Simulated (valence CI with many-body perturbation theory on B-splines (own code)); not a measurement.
Mc LXXXIII in brief

Calculated by relativistic CI+MBPT: five valence electrons over a frozen Dirac-Fock core [Ar] 3d10, radial functions for each j: 11 s, 11 p, 10 d, 8 f, 5 g, 2 h, with the one-electron correlation potential Σ1, the two-electron term Σ2, the three-electron term Σ3, Breit, model QED; selected CI, second order for the rest, scaled by the run's own slope (own B-spline code, finite nucleus).

No measured spectrum was set against this ion. As an estimate, large intervals hold to a few tenths of a per cent, small ones and those within an open d or f shell to about a per cent. Among the levels kept, up to 2300 cm⁻¹ of a level comes from second order outside the variational space, and about a tenth of that is noise between levels of different J, which matters for small intervals. The start configuration was taken from a lighter ion of the sequence.

Levels are named by their leading jj configuration (3d3/2^4 stands for four electrons in 3d with j = 3/2), which in mixed levels can hold well under half, so a name can repeat and another be missing.

Rates and lifetimes use the calculated energies. Strong lines usually hold to 10 to 20 %, long lifetimes can be off by a factor of two.

(1) What is the ground level?

(2) Among levels below 192.59 Ry, which E1 lines absorb most strongly from the ground level?

(3) How well does LS coupling describe the low levels?

(4) Name the longest-lived excited levels whose lifetime is computed, and their main decay.

(5) Where does the other parity begin?

(6) What is the ionisation energy?

## Answers

(1) (4s^2 4p1/2^2 4p3/2) J=3/2, composition 50 % 4s2.4p3 2P° + 28 % 4s2.4p3 2D° + 23 % 4s2.4p3 4S°, g = 1.323.

(2) to (4s^2 4p1/2 4p3/2 4d3/2) J=5/2 at 0.8547 nm, f = 1.01; to (4s^2 4p1/2 4p3/2 4d3/2) J=3/2 at 0.8522 nm, f = 0.998; to (4s 4p1/2^2 4p3/2^2) J=3/2 at 0.9152 nm, f = 0.450.

(3) Among the lowest 20 levels the leading LS term, summed over configurations, holds 55 % on average. For single configurations the figures are 55 % in LS and 98 % in jj coupling. Terms mix most in the J = 5/2 level at 38.18 Ry, where the leading one holds 37 %.

(4) (4s^2 4p1/2 4p3/2 4d5/2) J=9/2 at 118.81 Ry lives 270 ps, mostly by E2 to (4s^2 4p1/2^2 4d5/2) J=5/2; (4s^2 4p1/2 4p3/2^2) J=1/2 at 82.78 Ry lives 119 ps, mostly by M1 to (4s^2 4p1/2^2 4p3/2) J=3/2; (4s^2 4p1/2 4p3/2 4d5/2) J=7/2 at 118.05 Ry lives 88.7 ps, mostly by M1 to (4s^2 4p1/2^2 4d5/2) J=5/2.

(5) At (4s^2 4p1/2^2 4d3/2) J=3/2, 22.87 Ry.

(6) 7077.9 eV.

Run time: the calculation behind this took 4.6 min of wall time on one thread of Arm Neoverse V1. The host was shared, so the time is rough.
